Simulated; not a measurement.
Values are calculated unless marked as measured or tabulated.
Species: Ra4+. Configuration: [Hg] 6p(up 2.75, down 1.25) (fractional occupations, a model configuration). Code: a radial shooting solver on a logarithmic mesh with Libxc functionals. Model: scalar-relativistic Kohn-Sham, BLYP, spin-polarised, spherical densities, finite nucleus; Fermi nuclear charge, rms radius 5.7211 fm.

Radial electron density D(r) = 4 pi r^2 rho(r):

```
   r/bohr * D(r) (the largest magnitude, 170, reaches the edge; | marks zero)
0.0005707 |  *
0.0007673 |   *
 0.001032 |     *
 0.001376 |        *
  0.00185 |            *
 0.002487 |                 *
 0.003344 |                       *
 0.004496 |                             *
 0.006044 |                                    *
 0.008062 |                                       *
  0.01084 |                                       *
  0.01457 |                                    *
  0.01959 |                                   *
  0.02634 |                                        *
  0.03541 |                                                  *
  0.04723 |                                                      *
  0.06351 |                                               *
  0.08538 |                                           *
   0.1148 |                                                   *
   0.1543 |                                              *
   0.2075 |                               *
   0.2768 |                                  *
   0.3721 |                                *
   0.5003 |                *
   0.6726 |          *
   0.9043 |       *
    1.206 |   *
    1.622 | *
     2.18 |*
    2.931 *
    3.941 *
    5.298 *
```

D(r) has 4 maxima, at r = 0.00939, 0.0450, 0.125, 0.315 bohr, and minima at 0.0185, 0.0801, 0.225 bohr, inside which lie 1.85, 10.94, 30.17 electrons.

The calculation behind this took 0.39 s of wall time on one thread (processor not recorded).
